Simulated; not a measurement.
Results of the Gaussian-basis code of the program.

Basis-set series for `BN([SiH2][SiH3])c1ccccc1`. The species carries charge 0 and has multiplicity 1. Geometry: relaxed with PBE0-D4/def2-TZVP. It is one conformer, not always the lowest.

```
functional       basis  functions  energy (Eh)  HOMO (eV)  LUMO (eV)
   PBE0-D4    def2-SVP        208   -893.46865      -7.00      -0.61
   PBE0-D4  def2-QZVPP        956   -894.04219      -7.01      -0.81
   ωB97M-V    def2-SVP        208   -893.87686      -9.05       1.40
   ωB97M-V  def2-QZVPP        956   -894.46480      -9.07       0.89
```

Task: Give the rows for def2-TZVPP. (An estimate is asked.)

Result: The calculation gave: 
| functional | basis | functions | energy (Eh) | HOMO (eV) | LUMO (eV) |
| --- | --- | --- | --- | --- | --- |
| PBE0-D4 | def2-TZVPP | 500 | -894.00589 | -7.00 | -0.77 |
| ωB97M-V | def2-TZVPP | 500 | -894.43108 | -9.06 | 1.08 |

Positive LUMOs are unbound and depend on the basis.

Wall-clock times of runs on this molecule (22 atoms): PBE0-D4/def2-SVP single point, 4.6 s on 4 threads; PBE0-D4/def2-TZVP relaxation, 34 s on one NVIDIA H100 GPU, with 4 threads. The processor was AMD EPYC 7R13. The hosts and some GPUs were shared, so the times are rough. The program was a development build.
